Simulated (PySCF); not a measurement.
Al(F)(Br)(OMe) (CH3AlBrFO), SMILES C[O][Al]([F])[Br]. Atoms are numbered in the order given.

```xyz
8

Al     0.6792     0.5165     0.0000
F      2.3329     0.5056     0.0000
Br    -0.4293    -1.4315     0.0000
O     -0.1128     1.9938     0.0000
C     -1.4225     2.4922     0.0000
H     -1.5905     3.1213    -0.8914
H     -1.5905     3.1213     0.8914
H     -2.1826     1.6894     0.0000
```

Geometry optimised at B3LYP-D3(BJ)/def2-SVP. The values are those of a single conformer.

These are PySCF with M06-2X/def2-TZVP values and carry that method's errors.

ESP charges are fitted to the potential on shells at 1.4 to 2.0 van der Waals radii. Atomic charges (e):

| atom | Löwdin | ESP fit | Mulliken | IAO | meta-Löwdin |
|---|---|---|---|---|---|
| Al1 | -0.35 | 0.96 | 0.73 | 1.32 | 1.23 |
| F2 | -0.02 | -0.42 | -0.34 | -0.58 | -0.54 |
| Br3 | 0.32 | -0.25 | -0.22 | -0.29 | -0.29 |
| O4 | 0.08 | -0.37 | -0.34 | -0.69 | -0.64 |
| C5 | -0.35 | -0.31 | -0.23 | -0.17 | -0.09 |
| H6 | 0.11 | 0.15 | 0.14 | 0.14 | 0.11 |
| H7 | 0.11 | 0.15 | 0.14 | 0.14 | 0.11 |
| H8 | 0.11 | 0.09 | 0.13 | 0.12 | 0.10 |
